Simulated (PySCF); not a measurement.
```xyz
4
charge 1 multiplicity 1, angstrom
At    0.1222    0.1957    0.0000
O    -0.0002   -1.6874   -0.7307
O    -0.0002   -1.6874    0.7307
O    -1.5995    0.8079    0.0000
```

Computed with PBE0/[At def2-TZVP with ECP60, O def2-TZVP], scalar-relativistic core potentials, density fitting, no spin–orbit coupling, PySCF.

This geometry of [AtO3]+ is a stationary point at this level.

(1) What is the point group?

(2) Is it a minimum?

(3) Give the atomic charges and bond orders.

(4) Give the ideal-gas entropy at 298.15 K and 1 bar by parts.

## Answers

(1) Cs.

(2) Yes: all harmonic wavenumbers are real.

(3) 
| atom | Mulliken | Löwdin | polar tensor | Mayer order to At1 |
| --- | --- | --- | --- | --- |
| At1 | 1.52 | 1.65 | 1.51 | – |
| O2,3 | -0.10 | -0.14 | -0.10 | 0.98 |
| O4 | -0.32 | -0.36 | -0.31 | 1.91 |
Other Mayer orders above 0.3: O–O 0.88.

(4) translation 178.1, rotation 106.5, vibration 21.6, spin 0.0; total 306.2 J/(mol K).

Only a few start shapes were tried, so a lower isomer may exist. Spin–orbit coupling, left out here, can matter for elements this heavy.

The PySCF run behind this (4 atoms in its input) needed 53 s (wall time) on 4 threads of Arm Neoverse V1. The host was shared with other jobs.
